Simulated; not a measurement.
One composition, many first guesses: H6S2Si2, drawn as [SiH3]S[SiH2]S. Multiplicity 1 throughout.

Start A:

```xyz
10

Si     1.6261     0.2491     0.3392
S      0.7115    -1.4929    -0.5257
Si    -1.2888    -0.8212    -0.1079
S     -1.8668     0.7070    -1.5024
H      1.3256     1.4323    -0.4793
H      1.1342     0.4483     1.7108
H      3.0836     0.0593     0.3763
H     -1.3912    -0.3133     1.2687
H     -2.2049    -1.9615    -0.2569
H     -1.1292     1.6928    -0.8227
```
Charge 0, spin multiplicity 1.

The numbers are results of PBE0/def2-TZVP, restricted, not measurements.

```csv
,start,first stationary point,final structure,"point group; torsions Si1-S2-Si3-S4, H5-Si1-S2-Si3, S2-Si3-S4-H10 (°)",ΔE (kcal/mol)
A,force-field geometry of the drawing,minimum,same bonds,"C1; 91, -49, -68",0.9
B,"torsions set: Si1-S2-Si3-S4 = -60 deg, H5-Si1-S2-Si3 = 60 deg, S2-Si3-S4-H10 = 60 deg",minimum,same bonds,"C1; -91, 49, 68",0.9
C,"torsions set: Si1-S2-Si3-S4 = -60 deg, H5-Si1-S2-Si3 = 0 deg, S2-Si3-S4-H10 = 0 deg",minimum,same bonds,"C1; -52, -37, -59",0.0
D,"torsions set: Si1-S2-Si3-S4 = 120 deg, H5-Si1-S2-Si3 = -120 deg, S2-Si3-S4-H10 = -120 deg",minimum,same bonds,"C1; 57, -85, -89",1.1
E,"torsions set: Si1-S2-Si3-S4 = 0 deg, H5-Si1-S2-Si3 = 120 deg, S2-Si3-S4-H10 = -60 deg",minimum,same bonds,"C1; -52, -156, -59",0.0
```

ΔE is the electronic energy of the final structure above the lowest one found. Bonds are judged by distance (1.2 times the sum of covalent radii, 1.32 for bridging hydrogen, 1.5 where pieces are held stiffly; atoms across a flat four-ring of two O, N, S or halogen bridges, and doubly bridged s-block atoms, are not joined). An optimiser finds the nearest stationary point, so a lower structure may exist.
